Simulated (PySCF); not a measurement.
## Rf⁷⁸⁺: ionisation energy

Rf⁷⁸⁺ [Ar] 3d8 (3F) → Rf⁷⁹⁺ [Ar] 3d7 (4F), as a difference of total energies. Computed with PySCF 2.14 in an uncontracted even-tempered set (16 s from 28 bohr⁻², ratio 2.5; 13 p from 37 bohr⁻², ratio 2.5; 7 d from 37 bohr⁻², ratio 2.5; 4 f from 140 bohr⁻², ratio 2.7; 3 g from 210 bohr⁻², ratio 2.7), with the spin-free X2C one-electron Hamiltonian (Gaussian nucleus). Correlated levels: outer shells: [Ne] frozen; virtual orbitals above 40 to 60 times the deepest correlated orbital energy dropped. The calculations carry no spin-orbit coupling.

```tsv
method	ionisation energy (eV)
UHF	10706.2
LDA	10703.9
PBE	10704.6
PBE0	10705.6
r2SCAN	10708.2
M06-L	10711.2
M06-2X	10709.2
MP2 (outer shells)	10707.8
SCS-MP2 (outer shells)	10707.7
```

Spin-orbit coupling is strong in these open shells (close to jj coupling). The scalar numbers leave it out and a first-order estimate fails, so it can dominate the gap to the real levels.

Breit and QED terms and the two-electron picture change are absent.

For comparison: 10560 ± 120 eV (theoretical estimate listed by NIST; NIST Atomic Spectra Database, ionization energies).
